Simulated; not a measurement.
Values are calculated unless marked as measured or tabulated.
Ru, 44 electrons, occupied as [Kr] 4d7 5s0.5 5d0.5 (fractional occupations, a model configuration).

Level of theory: Dirac Kohn-Sham, PBEsol, spin-unpolarised, spherical densities, finite nucleus; open shells are shared between the two j in proportion to 2j + 1; Fermi nuclear charge, rms radius 4.4809 fm (a radial shooting solver on a logarithmic mesh with Libxc functionals).

Energy parts (Ry):
part                        energy
total                  -9058.10233
kinetic                 9424.92120
electron-nucleus      -21909.75631
Hartree                 3689.19728
exchange-correlation    -262.46450

Orbitals (lengths in bohr, moments of r in powers of bohr; <r^-3> diverges for s and p1/2):
[
 {"orbital": "1s1/2", "occ.": "2", "eigenvalue (Ry)": "-1610.704", "<r^-3>": "-", "<r>": "0.03345", "small-component weight": "2.58e-02"},
 {"orbital": "2s1/2", "occ.": "2", "eigenvalue (Ry)": "-231.7077", "<r^-3>": "-", "<r>": "0.1454", "small-component weight": "5.34e-03"},
 {"orbital": "2p1/2", "occ.": "2", "eigenvalue (Ry)": "-214.1571", "<r^-3>": "-", "<r>": "0.1236", "small-component weight": "5.35e-03"},
 {"orbital": "2p3/2", "occ.": "4", "eigenvalue (Ry)": "-204.5432", "<r^-3>": "2800", "<r>": "0.1284", "small-component weight": "5.16e-03"},
 {"orbital": "3s1/2", "occ.": "2", "eigenvalue (Ry)": "-40.93866", "<r^-3>": "-", "<r>": "0.4027", "small-component weight": "1.46e-03"},
 {"orbital": "3p1/2", "occ.": "2", "eigenvalue (Ry)": "-34.12945", "<r^-3>": "-", "<r>": "0.3959", "small-component weight": "1.40e-03"},
 {"orbital": "3p3/2", "occ.": "4", "eigenvalue (Ry)": "-32.49793", "<r^-3>": "482.0", "<r>": "0.4065", "small-component weight": "1.35e-03"},
 {"orbital": "3d3/2", "occ.": "4", "eigenvalue (Ry)": "-20.43268", "<r^-3>": "72.02", "<r>": "0.3822", "small-component weight": "1.24e-03"},
 {"orbital": "3d5/2", "occ.": "6", "eigenvalue (Ry)": "-20.11470", "<r^-3>": "68.33", "<r>": "0.3857", "small-component weight": "1.22e-03"},
 {"orbital": "4s1/2", "occ.": "2", "eigenvalue (Ry)": "-5.79350", "<r^-3>": "-", "<r>": "1.019", "small-component weight": "3.48e-04"},
 {"orbital": "4p1/2", "occ.": "2", "eigenvalue (Ry)": "-3.76744", "<r^-3>": "-", "<r>": "1.108", "small-component weight": "2.96e-04"},
 {"orbital": "4p3/2", "occ.": "4", "eigenvalue (Ry)": "-3.51815", "<r^-3>": "73.62", "<r>": "1.139", "small-component weight": "2.82e-04"},
 {"orbital": "4d3/2", "occ.": "2.8", "eigenvalue (Ry)": "-0.58471", "<r^-3>": "5.638", "<r>": "1.658", "small-component weight": "1.47e-04"},
 {"orbital": "4d5/2", "occ.": "4.2", "eigenvalue (Ry)": "-0.56067", "<r^-3>": "5.266", "<r>": "1.683", "small-component weight": "1.43e-04"},
 {"orbital": "5s1/2", "occ.": "0.5", "eigenvalue (Ry)": "-0.46285", "<r^-3>": "-", "<r>": "3.189", "small-component weight": "3.75e-05"},
 {"orbital": "5p1/2", "occ.": "0", "eigenvalue (Ry)": "-0.18358", "<r^-3>": "-", "<r>": "4.451", "small-component weight": "1.88e-05"},
 {"orbital": "5p3/2", "occ.": "0", "eigenvalue (Ry)": "-0.17213", "<r^-3>": "3.347", "<r>": "4.626", "small-component weight": "1.75e-05"},
 {"orbital": "5d3/2", "occ.": "0.2", "eigenvalue (Ry)": "-0.03219", "<r^-3>": "0.01136", "<r>": "15.60", "small-component weight": "9.18e-07"},
 {"orbital": "5d5/2", "occ.": "0.3", "eigenvalue (Ry)": "-0.03214", "<r^-3>": "0.01122", "<r>": "15.62", "small-component weight": "9.24e-07"},
 {"orbital": "6s1/2", "occ.": "0", "eigenvalue (Ry)": "-0.07299", "<r^-3>": "-", "<r>": "11.67", "small-component weight": "2.59e-06"}
]

The highest occupied level is 5d5/2 at -0.437 eV. The configuration is held as typed, so some empty levels lie below it. Summed over all electrons, <r^2> = 180.0 bohr^2, which gives a Langevin (diamagnetic) susceptibility term of -143 x 10^-6 cm^3/mol.

The run behind this took 0.28 s (wall time) on one thread (processor not recorded).
